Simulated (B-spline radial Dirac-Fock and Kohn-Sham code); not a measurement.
**X-ray scattering factor of Ra⁴⁹⁺**

System: radium as Ra⁴⁹⁺ in the configuration [Kr] 4d3.

These are calculated numbers from a radial finite-basis atomic code; the model is Dirac-Fock densities. f₀ is the Fourier transform of the spherical electron density, S the Waller-Hartree incoherent function, and s = sin θ/λ. The electron scattering factor follows from the Mott-Bethe formula f_e = 0.023934 Å⁻¹·(Z − f₀)/s².

| s (Å⁻¹) | f₀ | S | f_e (Å) |
| --- | --- | --- | --- |
| 0 | 39.000 | 0.000 | – |
| 0.05 | 38.967 | 0.031 | 469.427 |
| 0.1 | 38.866 | 0.122 | 117.597 |
| 0.15 | 38.700 | 0.273 | 52.442 |
| 0.2 | 38.470 | 0.480 | 29.636 |
| 0.25 | 38.177 | 0.743 | 19.079 |
| 0.3 | 37.825 | 1.055 | 13.343 |
| 0.35 | 37.416 | 1.414 | 9.883 |
| 0.4 | 36.953 | 1.815 | 7.636 |
| 0.45 | 36.442 | 2.253 | 6.094 |
| 0.5 | 35.885 | 2.722 | 4.989 |
| 0.6 | 34.653 | 3.736 | 3.547 |
| 0.7 | 33.295 | 4.818 | 2.672 |
| 0.8 | 31.850 | 5.934 | 2.100 |
| 0.9 | 30.356 | 7.057 | 1.703 |
| 1 | 28.847 | 8.166 | 1.416 |
| 1.1 | 27.355 | 9.248 | 1.200 |
| 1.2 | 25.905 | 10.296 | 1.032 |
| 1.4 | 23.209 | 12.274 | 0.791 |
| 1.6 | 20.859 | 14.090 | 0.628 |
| 1.8 | 18.872 | 15.747 | 0.511 |
| 2 | 17.213 | 17.246 | 0.424 |
| 2.5 | 14.071 | 20.358 | 0.283 |
| 3 | 11.665 | 22.808 | 0.203 |
| 3.5 | 9.622 | 24.867 | 0.153 |
| 4 | 7.953 | 26.650 | 0.120 |
| 5 | 5.847 | 29.516 | 0.079 |
| 6 | 4.861 | 31.622 | 0.055 |

f₀ starts at the number of electrons, 39, and has fallen to half at s ≈ 1.74 Å⁻¹. The sum of ⟨r²⟩ over the electrons is 1.819 bohr². For an ion f_e diverges as s goes to zero, because of the net charge.
